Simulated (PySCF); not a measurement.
Structure problem from calculated spectra and properties.

Formula: C4H8F2O2.

- UV, strongest line: among the 10 lowest singlet transitions: S6 at 9.27 eV (134 nm, f = 0.096) [TDDFT CAM-B3LYP/def2-SVPD]
- Valence photoelectron: vertical ionisation energy: 10.95 eV [ΔSCF CAM-B3LYP/def2-SVPD]
- Rotational structure: rotational constants A, B, C: 4.121, 1.237, 1.003 GHz [PBE0-D3(BJ)/def2-SVP]
- 1H NMR: chemical shifts (computed TMS as zero) by class: 4.59 (2 H), 3.52 (6 H) ppm [GIAO B97-2/pcSseg-1]
- 13C NMR: chemical shifts (computed TMS as zero) by class: 109.4 (2 C), 56.2 (2 C) ppm [GIAO B97-2/pcSseg-1]
- XPS: C1s 292.6 (×2), C1s 294.6 (×2), O1s 539.3 (×2), F1s 692.5 (×2) eV [ΔSCF SCAN, pcX-2 on the ionised atom, pcseg-1 elsewhere, spin-free X2C]
- Couplings: largest of the computed one-bond spin–spin couplings (means over like bonds): 19F–13C -281.4 (×2), 13C–1H +176.2 (×2), 13C–1H +148.5 (×6), 13C–13C +69.6, 17O–13C +25.1 (×2), 17O–13C +22.0 (×2) Hz [B3LYP/pcJ-1, spin–dipole term left out for some pairs]

Electronic properties: PySCF, gas phase, density fitting. Levels stand in brackets. The structure is a single PBE0-D3(BJ)/def2-SVP conformer in the gas phase; no vibrational or solvent corrections. NMR values are class means; diastereotopic atoms form classes of their own.

Q: Propose a structure and show how it fits.

A: Numbering: `[CH3:1][O:2][C@@H:3]([F:4])[C@@H:5]([F:6])[O:7][CH3:8]`. Its formula, C4H8F2O2, gives 0 degrees of unsaturation, so no ring and no π bond. 4 carbons fall into 2 classes; from least to most shielded: sp3 C–F carbon [C3/C5] (109.4 ppm, 2 C), methoxy carbon [C1/C8] (56.2 ppm, 2 C). Hydrogen classes from least to most shielded: 2 H on 2 sp3 C–F carbons, C3/C5 (4.59 ppm), 6 H on 2 methoxy carbons, C1/C8 (3.52 ppm, a mean of values up to 0.6 ppm apart in this geometry). The couplings run between: -281.4 Hz, alkyl fluorine [F4] and sp3 C–F carbon [C3] (with 1 like pair); +176.2 Hz, sp3 C–F carbon [C3] and its hydrogen (with 1 like pair); +148.5 Hz, methoxy carbon [C1] and its hydrogen (with 5 like pairs); +69.6 Hz, sp3 C–F carbon [C3] and sp3 C–F carbon [C5]; +25.1 Hz, ether oxygen [O2] and sp3 C–F carbon [C3] (with 1 like pair); +22.0 Hz, ether oxygen [O2] and methoxy carbon [C1] (with 1 like pair). The core levels belong to: C1s 292.6 eV, methoxy carbon [C1/C8]; C1s 294.6 eV, sp3 C–F carbon [C3/C5]; O1s 539.3 eV, ether oxygen [O2/O7]; F1s 692.5 eV, alkyl fluorine [F4/F6]. The first electron is taken from the HOMO, whose largest Löwdin shares are 0.33 on an ether oxygen, 0.27 on an ether oxygen, 0.08 on a methoxy carbon and 0.06 on a methoxy carbon. The optimised geometry has point group Ci and is an asymmetric top. Structure: `F[C@@H](OC)[C@H](F)OC`. Computed isomers that give other values at the same levels: `COC(OC)C(F)F` (13C chemical shifts (computed TMS as zero) by class: 117.2 (1 C), 103.4 (1 C), 56.2 (2 C) ppm); `CO[C@@H](F)COCF` (13C chemical shifts (computed TMS as zero) by class: 113.3 (1 C), 103.2 (1 C), 67.6 (1 C), 56.0 (1 C) ppm); `CC(OCF)OCF` (13C chemical shifts (computed TMS as zero) by class: 100.4 (2 C), 98.0 (1 C), 24.0 (1 C) ppm). The assignments are read from this structure; whether some other isomer fits the data as well wasn't checked.

Shape of the structure used: `[CH3:1][O:2][C@@H:3]([F:4])[C@@H:5]([F:6])[O:7][CH3:8]`: C1–O2–C3–F4 72°, O2–C3–C5–F6 59°, C3–C5–O7–C8 170°.

Time and hardware: 8 timed runs behind this (inputs of 16 atoms) took 17 s to 3.2 min of wall time each (median 35 s), on one thread of Arm Neoverse N1 or Arm Neoverse V2. For example: B97-2/pcSseg-1 NMR shielding (4 runs), 17 to 36 s each; PBE0-D3(BJ)/def2-SVP geometry optimisation, 49 s; B3LYP/pcJ-1 indirect spin-spin coupling, 79 s; TDDFT CAM-B3LYP/def2-SVPD, 3.2 min. The times give a sense of scale, and aren't a controlled comparison. The hosts were shared, so the times are rough.
